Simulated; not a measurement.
The gradient vanishes at this geometry of [trisilylamine]+ (point group C3v).

```xyz
13

Si     0.3080     1.7306     0.4643
N      0.0185     0.0243    -0.0957
Si    -1.6705    -0.5261    -0.4873
Si     1.3796    -1.1822    -0.0652
H     -0.7038     2.5684    -0.2061
H      0.0783     1.6026     1.9268
H      1.7080     2.0497     0.1274
H     -2.3834     0.6529    -1.0137
H     -1.5358    -1.6499    -1.4327
H     -2.1591    -0.9493     0.8507
H      1.2891    -1.6918     1.3277
H      1.0535    -2.2064    -1.0751
H      2.6178    -0.4228    -0.3210
```
Charge +1, spin multiplicity 2.

Task: A frequency calculation with PBE0/def2-TZVP, unrestricted follows. What does it show?

Result: Saddle of order 3, 150i, 67i, 67i cm⁻¹. Modes (cm⁻¹): 150i, 67i, 67i, 191, 191, 223 (the lowest ones). The lowest imaginary mode moves all nine H atoms about equally: the three SiH3 groups twist together about their Si–N bonds. Stepping along it and relaxing lowers the energy by 8.16 kJ/mol: the bonds are kept (that point against this one: another conformation, H–Si–N–Si torsions 0/59° against 32°), and the point group is then C3h (minimum). At the final point <S²> = 0.76.
